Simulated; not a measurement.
Neutral einsteinium inside a hard spherical wall (all orbitals vanish at R), configuration held at [Rn] 5f11 7s2 and not refilled when levels cross. All-electron calculation, scalar-relativistic Kohn-Sham, LDA (Slater exchange, Perdew-Wang correlation), spin-polarised, spherical densities, point nucleus; open shells are filled with parallel spins first (spin-orbit coupling, left out, can overturn this in heavy ions). Program: a radial shooting solver on a logarithmic mesh with Libxc functionals. Eigenvalues in eV for spin up, with the zero of energy where the potential of the charges vanishes at infinity; a dash marks a level that is unbound or too diffuse for the functional's potential to be trusted. A positive occupied level is held by the wall or, in an anion where self-interaction has pushed it up, behind a barrier. The pressure on the wall is -dE/dV.

R (bohr)  E (hartree)  kinetic (hartree)    e(6s)    e(6p)   e(5f)   e(7s)  e(7p, empty)  e(6d, empty)  pressure (GPa)
free      -33814.6797          41296.705  -59.121  -25.223  -5.405  -4.279        -0.923        -0.907               0
12        -33814.6795          41296.707  -59.103  -25.206  -5.388  -4.265        -0.807        -0.875         0.00309
10        -33814.6782          41296.721  -59.021  -25.124  -5.307  -4.196        -0.545        -0.770          0.0358
8         -33814.6683          41296.800  -58.649  -24.759  -4.941  -3.841         0.365        -0.346           0.418
7         -33814.6487          41296.925  -58.175  -24.298  -4.472  -3.310         1.516         0.200            1.48
5         -33814.4372          41297.965  -55.639  -21.913  -1.928   0.710         8.991         3.416            24.9
4         -33813.8873          41300.459  -51.950  -18.514   1.933   8.708        22.093         8.588             150
3         -33811.2056          41312.179  -41.171   -7.614  13.982  38.125        63.990        25.216            1530
2.5       -33806.0437          41333.066  -27.215    8.613  29.843  82.593        121.03        49.073            6340
2         -33789.6236          41393.998    6.673   51.768  64.697  194.20        254.92        109.60           34000

Run times: 10 timed runs behind this took 0.42 to 0.55 s of wall time each (median 0.48 s), on one thread (processor not recorded).
